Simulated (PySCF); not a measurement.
Several molecules and their computed UV-vis stick spectra, shuffled. The calculation used TDDFT wB97X-D/def2-SVPD, vertical, gas phase, core orbitals frozen in the response (PySCF 2.14.0, density-fitted response routines). Geometries: GFN2-xTB; one conformer of each isolated species. Triplets are in the Tamm–Dancoff approximation.

A. `n1ncncc1O[SiH3]`
B. `CCC[C@@H](C)F`
C. `C(#C)CP(P)C1CC1`
D. `ClC(Cl)Cl`
E. `O=C[SiH2]N([SiH3])[SiH3]`

Lowest singlet levels (six at most, fewer where fewer were computed) with oscillator strengths:

1. 374 nm (f 0.005); 277 nm (f 0.000); 241 nm (f 0.074); 221 nm (f 0.000); 193 nm (f 0.000); 193 nm (f 0.203); T1 2.71 eV
2. 213 nm (f 0.185); 206 nm (f 0.058); 196 nm (f 0.008); 192 nm (f 0.031); 187 nm (f 0.000); 182 nm (f 0.023); T1 4.70 eV
3. 188 nm (f 0.000); 175 nm (f 0.000); 174 nm (f 0.026 summed over 2 states); 164 nm (f 0.018 summed over 2 states); 152 nm (f 0.000 summed over 2 states); T1 6.03 eV
4. 136 nm (f 0.015); 133 nm (f 0.015); 132 nm (f 0.005); 129 nm (f 0.005); 127 nm (f 0.024); 126 nm (f 0.004); T1 9.00 eV
5. 370 nm (f 0.000); 235 nm (f 0.008); 198 nm (f 0.000); 190 nm (f 0.005); 176 nm (f 0.052); 175 nm (f 0.001); T1 2.72 eV

Question: Which spectrum belongs to which structure?

Answer: 1 = A, 2 = C, 3 = D, 4 = B, 5 = E.
- A: S1 at 3.31 eV, HOMO→LUMO (99%); Löwdin shares by element: HOMO nitrogen 75%, carbon 7% or more (atoms not listed hold the other 18%); LUMO nitrogen 61%, carbon 22% or more (atoms not listed hold the other 17%); HOMO -9.00 and LUMO -0.39 eV; point group Cs, 3 of its 6 listed states under f = 0.0005.
- B: S1 at 9.12 eV, HOMO→LUMO (87%); Löwdin shares by element: HOMO carbon 49% or more, fluorine 16% (atoms not listed hold the other 36%); LUMO carbon 36% or more, hydrogen 9% or more (atoms not listed hold the other 55%); HOMO -10.80 and LUMO 2.45 eV.
- C: S1 at 5.83 eV, HOMO→LUMO (91%); Löwdin shares by element: HOMO phosphorus 76%, carbon 13% or more; LUMO phosphorus 60%, carbon 11% or more (atoms not listed hold the other 28%); HOMO -8.26 and LUMO 1.77 eV.
- D: S1 at 6.61 eV, HOMO→LUMO (92%); Löwdin shares by element: HOMO chlorine 100%; LUMO chlorine 76%, carbon 22%; HOMO -10.87 and LUMO 0.78 eV; point group C3v, 4 of its 8 listed states under f = 0.0005.
- E: S1 at 3.35 eV, HOMO→LUMO (95%); Löwdin shares by element: HOMO oxygen 45%, carbon 19%, silicon 10% or more, hydrogen 9% or more (atoms not listed hold the other 17%); LUMO carbon 41%, oxygen 34%, silicon 12% or more, hydrogen 6% or more; HOMO -9.22 and LUMO 0.00 eV; point group Cs, 2 of its 6 listed states under f = 0.0005.
A and E have S1 within 0.04 eV of each other; their strongest listed levels stand at 6.43 eV (f 0.203) and 7.04 eV (f 0.052).

Run times: 5 timed runs behind this (TDDFT wB97X-D/def2-SVPD; inputs of 5 to 18 atoms) needed 6.9 s to 3 min of wall time each (median 74 s), on one thread of Arm Neoverse N1 or Intel Xeon at 2.5 GHz (where recorded). Some hosts were shared with other jobs.
